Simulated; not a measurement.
`COB(O)S` and `COB(O)O` differ in one atom or group.

PBE0-D4/def2-TZVP geometries, multiplicity 1. Each molecule was computed in one conformer, which needn't be the lowest.

```csv
property,`COB(O)S`
size of the dipole moment (PBE/def2-TZVPP) / D,1.35
HOMO–LUMO gap (PBE0/def2-TZVPP) / eV,8.23
HOMO–LUMO gap (PBE/def2-TZVPP) / eV,6.05
LUMO energy (PBE/def2-TZVPP) / eV,-0.23
HOMO energy (PBE0/def2-TZVPP) / eV,-7.55
HOMO energy (PBE/def2-TZVPP) / eV,-6.28
```

(1) What does the change do to each property? (An estimate is asked.)

## Answers

(1) The program gave:
```tsv
property	`COB(O)O`	shift
size of the dipole moment (PBE/def2-TZVPP) / D	0.24	-1.11
HOMO–LUMO gap (PBE0/def2-TZVPP) / eV	9.17	0.94
HOMO–LUMO gap (PBE/def2-TZVPP) / eV	6.71	0.66
LUMO energy (PBE/def2-TZVPP) / eV	-0.09	0.14
HOMO energy (PBE0/def2-TZVPP) / eV	-8.43	-0.88
HOMO energy (PBE/def2-TZVPP) / eV	-6.81	-0.53
```

With PBE0 the HOMO falls by 0.88 eV and the LUMO rises by 0.07 eV, so the gap widens by about 0.95 eV. PBE moves the HOMO by -0.53 eV and ωB97M-V by -1.10 eV. Dipoles are sizes alone; their direction can turn.

Positive LUMOs are unbound, so they and the gaps depend on the basis.

Wall times of runs on species here (10 atoms): PBE0-D4/def2-TZVPP single point (2 runs), 1.5 to 4.3 s each on 2 to 4 threads; PBE0-D4/def2-TZVP vibrational analysis, 72 s on 4 threads. They ran on AMD EPYC 7R13 or Arm Neoverse V2. The hosts were shared, so the times are rough. The program was a development build.
